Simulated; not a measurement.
Ds, 110 electrons, occupied as [Rn] 5f14 6d9 7s1 (a chosen configuration; the ground configuration is not known). All-electron calculation, Dirac Kohn-Sham, PBE, spin-unpolarised, spherical densities, finite nucleus; open shells are shared between the two j in proportion to 2j + 1; Fermi nuclear charge, rms radius 6.05 fm (estimated from 0.836 A^(1/3) + 0.57 fm). Program: a radial shooting solver on a logarithmic mesh with Libxc functionals.

Radial electron density D(r) = 4 pi r^2 rho(r):

```
   r/bohr * D(r) (the largest magnitude, 222, reaches the edge; | marks zero)
 0.001371 |                     *
 0.001873 |                            *
 0.002559 |                                   *
 0.003496 |                                          *
 0.004776 |                                               *
 0.006524 |                                               *
 0.008913 |                                            *
  0.01218 |                                        *
  0.01664 |                                         *
  0.02273 |                                                *
   0.0313 |                                                      *
  0.04276 |                                                 *
  0.05841 |                                             *
   0.0798 |                                                     *
    0.109 |                                                   *
   0.1489 |                                      *
   0.2035 |                                          *
    0.278 |                                 *
   0.3798 |                 *
   0.5188 |                 *
   0.7088 |            *
   0.9683 |      *
    1.333 |   *
    1.822 | *
    2.489 |*
      3.4 *
    4.645 *
    6.346 *
    8.669 *
```

D(r) has 5 maxima, at r = 0.00588, 0.0318, 0.0914, 0.217, 0.502 bohr, and minima at 0.0138, 0.0557, 0.158, 0.428 bohr, inside which lie 2.23, 10.56, 30.23, 63.50 electrons.

The calculation behind this took 0.23 s of wall time on one thread (processor not recorded).
